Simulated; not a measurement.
Mean bond length (Å) of eight silicon and germanium compounds: PBE-D3(BJ) beside B3LYP-D3(BJ), computed with an electronic-structure code for isolated molecules in the bases named; differences from unrounded values. The eight are the first of their class met in an unordered collection, after screening for sound electronic states; none was chosen by its value. Each level has its own optimised geometry.

```json
[
 {"molecule": "C3H9NSi2, SMILES C[Si@@H](N[SiH3])C#C", "basis": "def2-SVP", "B3LYP-D3(BJ)": "1.414", "PBE-D3(BJ)": "1.423", "difference": "0.009"},
 {"molecule": "C₂H₉FOSi₂, SMILES [SiH3]C[Si@H](CO)F", "basis": "def2-SVP", "B3LYP-D3(BJ)": "1.433", "PBE-D3(BJ)": "1.443", "difference": "0.010"},
 {"molecule": "C₂H₁₀OSi₃, SMILES O=CC[SiH2][SiH2][SiH3]", "basis": "def2-SVP", "B3LYP-D3(BJ)": "1.540", "PBE-D3(BJ)": "1.550", "difference": "0.009"},
 {"molecule": "Ge(H)2(F)(Et) (C2H7FGe), SMILES C[CH2][GeH2][F]", "basis": "def2-SVP", "B3LYP-D3(BJ)": "1.385", "PBE-D3(BJ)": "1.392", "difference": "0.007"},
 {"molecule": "C₂H₉ClOSi₂, SMILES C[Si@@H](Cl)[C@@H](O)[SiH3]", "basis": "def2-SVP", "B3LYP-D3(BJ)": "1.467", "PBE-D3(BJ)": "1.476", "difference": "0.009"},
 {"molecule": "C4H11NSi, SMILES C/C(=C/[SiH3])CN", "basis": "def2-SVP", "B3LYP-D3(BJ)": "1.303", "PBE-D3(BJ)": "1.311", "difference": "0.008"},
 {"molecule": "C2H5ClO2Si, SMILES C=C(Cl)[SiH](O)O", "basis": "def2-SVP", "B3LYP-D3(BJ)": "1.391", "PBE-D3(BJ)": "1.400", "difference": "0.009"},
 {"molecule": "Si(Cl)(OH)2(OMe) (CH5ClO3Si), SMILES CO[Si](O)(O)Cl", "basis": "def2-SVP", "B3LYP-D3(BJ)": "1.365", "PBE-D3(BJ)": "1.375", "difference": "0.009"}
]
```

PBE-D3(BJ) lies below B3LYP-D3(BJ) in 0 and above it in 8 of the eight; the mean signed difference is 0.009 and the largest 0.010 Å.
